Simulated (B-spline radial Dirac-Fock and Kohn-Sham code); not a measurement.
Model: independent-particle radiative and Coulomb Auger rates from relativistic LDA hole-state orbitals, with Dirac-Fock energies. Program: a B-spline atomic structure program. Free neutral atoms.

Q: Order these holes by natural width, smallest first.
A. Fr K (1s)
B. Th L3 (2p3/2)
C. Sc L3 (2p3/2)
D. Gd M5 (3d5/2)
E. Be K (1s)

A: E (0.0307 eV), C (0.236 eV), D (1.04 eV), B (7.70 eV), A (74.3 eV).

Values without a named source are computed, but for edge energies of neutral atoms, which are taken from tables.
